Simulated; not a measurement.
O3+, 5 electrons, occupied as 1s1 2s2 2p1 3s1 (not the ground configuration). Method: Dirac Kohn-Sham, PBE, spin-unpolarised, spherical densities, point nucleus; open shells fill j = l - 1/2 first; computed with a radial shooting solver on a logarithmic mesh with Libxc functionals.

Unscreened Slater integrals over Kohn-Sham orbitals (eV). Large and small components are both included. Empty in this configuration: 2p3/2.

| integral | value |
|---|---|
| F0(3s1/2,3s1/2) | 10.105 |
| F0(3s1/2,2p1/2) | 13.238 |
| G1(3s1/2,2p1/2) | 1.2021 |
| F0(3s1/2,2s1/2) | 13.036 |
| G0(3s1/2,2s1/2) | 0.95586 |
| F0(3s1/2,1s1/2) | 14.782 |
| G0(3s1/2,1s1/2) | 0.57497 |
| F0(3s1/2,2p3/2) | 13.236 |
| G1(3s1/2,2p3/2) | 1.2019 |
| F0(2p1/2,2p1/2) | 31.595 |
| F0(2p1/2,2s1/2) | 29.372 |
| G1(2p1/2,2s1/2) | 17.164 |
| F0(2p1/2,1s1/2) | 43.410 |
| G1(2p1/2,1s1/2) | 6.9211 |
| F0(2p1/2,2p3/2) | 31.576 |
| G2(2p1/2,2p3/2) | 14.906 |
| F0(2s1/2,2s1/2) | 27.917 |
| F0(2s1/2,1s1/2) | 39.166 |
| G0(2s1/2,1s1/2) | 3.5029 |
| F0(2s1/2,2p3/2) | 29.358 |
| G1(2s1/2,2p3/2) | 17.168 |
| F0(1s1/2,1s1/2) | 133.67 |
| F0(1s1/2,2p3/2) | 43.350 |
| G1(1s1/2,2p3/2) | 6.9084 |
| F0(2p3/2,2p3/2) | 31.558 |
| F2(2p3/2,2p3/2) | 14.906 |

Cost: the run behind this took 0.05 s on one thread (processor not recorded).
